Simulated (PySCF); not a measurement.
ThOSe at several levels of theory

Computed with PySCF 2.14.0 (density fitting, no spin-orbit coupling) at the geometry relaxed with PBE:

```xyz
3
ThOSe (singlet)
Th   -0.6653   -0.0018    0.6355
O     0.5976    0.0016    2.0163
Se    0.3237    0.0009   -1.7684
```

```
    level                                                      basis    state  HOMO (eV)  gap (eV)  charge on Th1 (e)  population of f-type functions on Th1 (core shells left out)  dipole about the centre of mass (D)  largest force component (eV/Å)
      PBE  Th Stuttgart RSC 1997 with ECP60, O def2-SVP, Se def2-SVP  singlet      -4.85      1.49               0.62                                                          0.94                                 7.10                            0.00
    B3LYP                                                   the same  singlet      -5.57      2.51               0.70                                                          0.87                                 7.67                            0.14
CAM-B3LYP                                                   the same  singlet      -6.87      4.76               0.70                                                          0.86                                 8.34                            0.52
       HF                                                   the same  singlet      -7.77      6.85               1.15                                                          0.68                                 9.88                            0.70
     BLYP                                                   the same  singlet      -4.67      1.30               0.57                                                          0.94                                 6.95                            0.61
      PBE                Th cc-pVDZ-X2C, O x2c-SVPall, Se x2c-SVPall  singlet      -4.81      1.46               0.51                                                          0.93                                 7.09                            0.03
```

Charges are Mulliken's, which hang on the basis. The relaxation used the grid (50, 194), these runs (75, 302) or, all-electron (x2c bases, spin-free X2C Hamiltonian), (99, 590).

Task: What does PBE with Th Stuttgart RSC 1997 with ECP60, O def2-TZVP, Se def2-TZVP give here?

Result: state singlet, HOMO (eV) -4.89, gap (eV) 1.50, charge on Th1 (e) 1.05, population of f-type functions on Th1 (core shells left out) 0.84, dipole about the centre of mass (D) 7.25, largest force component (eV/Å) 0.12. Time: 13 s on 4 threads of Arm Neoverse V2 (shared host), from free ions and atoms.

In the first row's basis the gap widens with exact exchange: 1.3 to 1.5 eV for BLYP, PBE (none); 2.5 eV for B3LYP (a fixed share); 4.8 to 6.8 eV for CAM-B3LYP, Hartree–Fock (rising or full at long range).
